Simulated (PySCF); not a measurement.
## Successive ionisation energies of plutonium

Calculated with PySCF 2.14, two-component X2C-1e (Gaussian nucleus, no Breit or QED terms), each ion in its own even-tempered basis; GMP2 freezes the deep shells of the larger ions and drops the highest virtual spinors; eV.

| ion | configuration | GHF (spin-free) | GHF (screened spin-orbit) | GMP2 (screened spin-orbit) | NIST | kind |
| --- | --- | --- | --- | --- | --- | --- |
| Pu⁴⁸⁺ | [Kr] 4d10 | 2799.4 | 2773.1 | 2773.5 | 2774 ± 4 | theoretical |
| Pu⁴⁹⁺ | [Kr] 4d9 | 2869.0 | 2843.7 | 2844.2 | 2844 ± 4 | theoretical |
| Pu⁵⁰⁺ | [Kr] 4d8 | 2943.2 | 2917.8 | 2918.2 | 2918 ± 4 | theoretical |
| Pu⁵¹⁺ | [Kr] 4d7 | 3018.3 | 2996.9 | 2996.7 | 2997 ± 4 | theoretical |
| Pu⁵²⁺ | [Kr] 4d6 | 3088.5 | 3071.4 | 3071.0 | 3072 ± 4 | theoretical |
| Pu⁵³⁺ | [Kr] 4d5 | 3186.9 | 3145.6 | 3145.3 | 3146 ± 5 | theoretical |
| Pu⁵⁴⁺ | [Kr] 4d4 | 3258.5 | 3292.0 | 3292.4 | 3290 ± 5 | theoretical |
| Pu⁵⁵⁺ | [Kr] 4d3 | 3335.6 | 3367.7 | 3368.1 | 3366 ± 5 | theoretical |
| Pu⁵⁶⁺ | [Kr] 4d2 | 3412.7 | 3450.0 | 3450.0 | 3449 ± 5 | theoretical |
| Pu⁵⁷⁺ | [Kr] 4d1 | 3486.0 | 3526.6 | 3526.5 | 3527 ± 6 | theoretical |
| Pu⁵⁸⁺ | [Kr] | 3920.3 | 3828.3 | 3829.7 | 3836 ± 6 | theoretical |
| Pu⁵⁹⁺ | [Ar] 3d10 4s2 4p5 | 3991.1 | 3900.8 | 3902.1 | 3911 ± 7 | theoretical |
